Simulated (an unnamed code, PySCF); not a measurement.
Pulling on the Ge1–H3 bond in GeH4O (SMILES [OH][GeH3]) (multiplicity 1 held, fragments rigid). Energies count from the point at 1.542 Å.
Geometry at that point (charge 0, multiplicity 1):
```xyz
6

Ge    -0.32904     0.06812     0.07330
O      1.35706    -0.35716    -0.37169
H     -0.54454    -0.15512     1.58392
H     -1.18633    -0.88518    -0.76518
H     -0.60849     1.54276    -0.28109
H      2.01214     0.17482     0.09016
```

R- and RO- levels are restricted; in cc, def2 and unpolarised 6-31G sets they are followed outwards from rest. Unrestricted levels (U-) break spin symmetry where that is lower. Curves can end on different states.

Correlated levels freeze the cores. Filled d and f shells under p-block atoms count as core. Rows in LANL2DZ carry no dispersion term and start afresh at each structure. LANL2DZ brings its own core potentials from Na on.

Run with the unnamed code (Gaussian basis) for Hartree–Fock, density functionals and correlated methods; PySCF for LANL2DZ rows. Values without a source in brackets are computed.

Q: One of these levels gives 3.674 eV for the energy at R = 4.935 Å. Which one is it?
A. R-CCSD(T)/cc-pVTZ
B. U-HF/LANL2DZ
C. R-r2SCAN/cc-pVTZ
D. U-r2SCAN/cc-pVTZ

A: D, U-r2SCAN/cc-pVTZ. The others give 2.952 (U-HF/LANL2DZ), 5.120 (R-r2SCAN/cc-pVTZ), 3.319 (R-CCSD(T)/cc-pVTZ). This far out on a bond-breaking curve, coupled cluster on a closed-shell reference ends too high or turns over, so the R-CCSD(T) value reflects a failure of the method and is not the bond's true energy.

Doubts at one or more of the structures used: a spin-contaminated determinant (U-HF/LANL2DZ, U-r2SCAN/cc-pVTZ); a restricted determinant that unrestricted orbitals would lower (R-r2SCAN/cc-pVTZ, R-CCSD(T)/cc-pVTZ); other coupled-cluster roots lie near (R-CCSD(T)/cc-pVTZ); T1 above 0.05 (R-CCSD(T)/cc-pVTZ).

The unnamed code is a first-principles code.
